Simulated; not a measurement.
Tetraazaporphyrin complexes: PBE-D4/def2-SVP single points on relaxed structures, gas phase. Core potentials for Ag, Rh, no spin–orbit coupling. HOMO and LUMO are taken over both spins. Binding counts from free atoms in the multiplicity of their measured ground term, without zero-point energy. Singlets are spin-restricted. Names give formal oxidation states. The structures are stationary points that may keep the symmetry of their start. Remarks come from the PBE and PBE0 runs and from stability tests at other levels; not every state was tested.

```csv
species,atoms,state,geometry,HOMO (eV),LUMO (eV),gap (eV),binding per atom (eV),point group (within 0.1 Å),remarks
Ag tetraazaporphyrin (C16H8AgN8),33,doublet,PBE-D4/def2-SVP,-4.20,-3.89,0.31,5.71,C2h,–
Ca tetraazaporphyrin (C16H8CaN8),33,singlet,PBE-D4/def2-SVP,-5.35,-3.49,1.85,5.82,C4v,–
RhCl tetraazaporphyrin (C16H8ClN8Rh),34,singlet,PBE-D4/def2-SVP,-5.68,-4.34,1.34,5.77,C4v,restricted SCF unstable in HF
CoCl tetraazaporphyrin (C16H8ClCoN8),34,singlet,PBE-D4/def2-SVP,-5.48,-4.48,1.00,5.78,C4v,restricted SCF unstable in HF
```

The gap (eV) runs from 0.31 (Ag tetraazaporphyrin) to 1.85 (Ca tetraazaporphyrin).

Run times: 12 of the runs behind this (inputs of 33 to 34 atoms) took 2.6 to 77 s of wall time each (median 14 s), on 2 to 8 threads of AMD EPYC 7R13 or AMD EPYC 7R43, plus one NVIDIA H100 GPU for 9 of the runs. The hosts and some GPUs were shared, and the program was a development build.
